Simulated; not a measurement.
The technetium ion Tc3+, configuration [Kr] 4d4. Calculated with a radial shooting solver on a logarithmic mesh with Libxc functionals: scalar-relativistic Kohn-Sham, r2SCAN, spin-unpolarised, spherical densities, finite nucleus; meta-GGA in the generalised Kohn-Sham scheme; Fermi nuclear charge, rms radius 4.4112 fm.

Local quantities along the radius. ELF = 1/(1 + alpha^2) is the electron localisation function; alpha = (tau - tau_W)/tau_unif compares the Pauli kinetic energy density with that of the uniform gas. tau is taken from the large components.

| r (bohr) | ELF | alpha |
|---|---|---|
| 0.002603 | 0.999 | 0.02316 |
| 0.002982 | 0.999 | 0.02396 |
| 0.003389 | 0.999 | 0.02493 |
| 0.003883 | 0.999 | 0.02625 |
| 0.004449 | 0.999 | 0.02792 |
| 0.005056 | 0.999 | 0.02992 |
| 0.005793 | 0.999 | 0.03259 |
| 0.006584 | 0.999 | 0.03579 |
| 0.007543 | 0.998 | 0.04016 |
| 0.008642 | 0.998 | 0.04587 |
| 0.009822 | 0.997 | 0.05294 |
| 0.01125 | 0.996 | 0.06301 |
| 0.01289 | 0.994 | 0.07690 |
| 0.01465 | 0.991 | 0.09513 |
| 0.01679 | 0.985 | 0.1228 |
| 0.01923 | 0.974 | 0.1638 |
| 0.02186 | 0.953 | 0.2213 |
| 0.02504 | 0.910 | 0.3140 |
| 0.02869 | 0.828 | 0.4561 |
| 0.03261 | 0.701 | 0.6525 |
| 0.03736 | 0.534 | 0.9344 |
| 0.0428 | 0.391 | 1.249 |
| 0.04865 | 0.318 | 1.464 |
| 0.05574 | 0.316 | 1.471 |
| 0.06386 | 0.388 | 1.256 |
| 0.07258 | 0.508 | 0.9839 |
| 0.08315 | 0.643 | 0.7454 |
| 0.0945 | 0.731 | 0.6064 |
| 0.1083 | 0.770 | 0.5472 |
| 0.124 | 0.748 | 0.5807 |
| 0.141 | 0.657 | 0.7220 |
| 0.1615 | 0.485 | 1.030 |
| 0.1851 | 0.327 | 1.433 |
| 0.2103 | 0.285 | 1.583 |
| 0.241 | 0.372 | 1.300 |
| 0.2761 | 0.551 | 0.9034 |
| 0.3138 | 0.695 | 0.6624 |
| 0.3595 | 0.769 | 0.5482 |
| 0.4118 | 0.771 | 0.5446 |
| 0.4681 | 0.700 | 0.6547 |
| 0.5363 | 0.504 | 0.9928 |
| 0.6144 | 0.260 | 1.688 |
| 0.6983 | 0.181 | 2.128 |
| 0.8 | 0.297 | 1.540 |
| 0.9166 | 0.576 | 0.8577 |
| 1.042 | 0.736 | 0.5986 |
| 1.193 | 0.767 | 0.5513 |
| 1.356 | 0.718 | 0.6262 |
| 1.554 | 0.596 | 0.8237 |
| 1.78 | 0.413 | 1.192 |
| 2.024 | 0.238 | 1.790 |
| 2.318 | 0.110 | 2.850 |
| 2.656 | 0.045 | 4.626 |
| 3.019 | 0.017 | 7.537 |
| 3.459 | 0.005 | 13.58 |
| 3.963 | 0.001 | 27.36 |
| 4.504 | 0.000 | 60.57 |
| 5.16 | 0.000 | 167.2 |

On this mesh the ELF has minima near r = 0.056, 0.21, 0.70 bohr, which separate the shells, and maxima near 0.11 (0.77), 0.41 (0.77), 1.2 (0.77).

Self-consistent cycle (total energy in hartree, residual of the potential): 1: -4276.272224, 9e+00; 2: -4282.006658, 4e+00; 3: -4284.184204, 6e-01; 4: -4284.223591, 3e-01; 5: -4284.236130, 3e-03; 6: -4284.236069, 9e-04; 7: -4284.236049, 4e-04; 8: -4284.236050, 2e-05; 9: -4284.236050, 1e-05; 10: -4284.236050, 9e-06; 11: -4284.236049, 5e-07.

Run time: the run behind this took 0.12 s of wall time on one thread (processor not recorded).
